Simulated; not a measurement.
The numbers below are computed, except where a source is named.
Th30+, 60 electrons, occupied as [Kr] 4d10 4f14.

Code: a radial shooting solver on a logarithmic mesh with Libxc functionals. Model: scalar-relativistic Kohn-Sham, r2SCAN, spin-polarised, spherical densities, finite nucleus; meta-GGA in the generalised Kohn-Sham scheme; Fermi nuclear charge, rms radius 5.7848 fm.

Energy parts (hartree):
| part | energy |
|---|---|
| total | -26028.5271 |
| kinetic | 30359.7649 |
| electron-nucleus | -63716.4590 |
| Hartree | 7750.0839 |
| exchange-correlation | -421.9169 |

Orbitals (lengths in bohr, moments of r in powers of bohr; <r^-3> diverges for s and p1/2; r(max) is where P^2 peaks):
orbital,occ.,eigenvalue (hartree),<r^2>,<1/r>,r(max),<r^-3>
1s,2,-4075.968,0.0002786,117.9,0.008451,-
2s,2,-782.7575,0.004169,27.81,0.04993,-
2p,6,-660.5360,0.003686,23.50,0.04241,43350
3s,2,-219.4457,0.02661,10.30,0.1410,-
3p,6,-185.1508,0.02829,9.072,0.1431,10480
3d,10,-154.3366,0.02351,8.432,0.1170,1186
4s,2,-77.37064,0.1218,4.510,0.3136,-
4p,6,-65.98697,0.1398,4.012,0.3332,2785
4d,10,-54.13159,0.1501,3.649,0.3354,290.8
4f,14,-41.52892,0.1440,3.337,0.2909,66.18

The highest occupied level is 4f at -1130.1 eV. Summed over all electrons, <r^2> = 5.088 bohr^2, which gives a Langevin (diamagnetic) susceptibility term of -4.03 x 10^-6 cm^3/mol. For comparison, the ionisation energy in NIST's Atomic Spectra Database is 1090 eV (theoretical). In exact Kohn-Sham theory the highest level is minus the ionisation energy, but local and semilocal functionals leave it too shallow, through self-interaction and a potential that decays too fast; potentials with the right tail come closer. The electron density at the nucleus is 5.715e+06 e/bohr^3 (large components only). The density falls to 0.001 e/bohr^3 at r = 1.16 bohr.

Beside tabulated values, note that scalar-relativistic runs lack spin-orbit coupling.

Run time: the calculation behind this needed 0.15 s (wall time) on one thread (processor not recorded).
